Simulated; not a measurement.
Someone proposes this structure and relaxes it. FeC, multiplicity 3.

```xyz
2

Fe    -0.0047     0.0017    -1.0079
C      0.0047    -0.0017     1.0079
```
Charge 0, spin multiplicity 3.

Method: r2SCAN/def2-TZVP, unrestricted.

After 6 energy evaluations the energy has fallen by 80.0 kJ/mol and the intended bonds are there. The end point (C∞v): minimum.

Final geometry:
Bonds (Å): Fe1–C2 1.582.

No other multiplicity that converged ends lower. <S²> is 2.50 against 2.00 for a pure state, so the energy is that of a mixture of spin states. Bonds are judged by distance (1.2 times the sum of covalent radii, 1.32 for bridging hydrogen, 1.5 where pieces are held stiffly; atoms across a flat four-ring of two O, N, S or halogen bridges, and doubly bridged s-block atoms, are not joined).
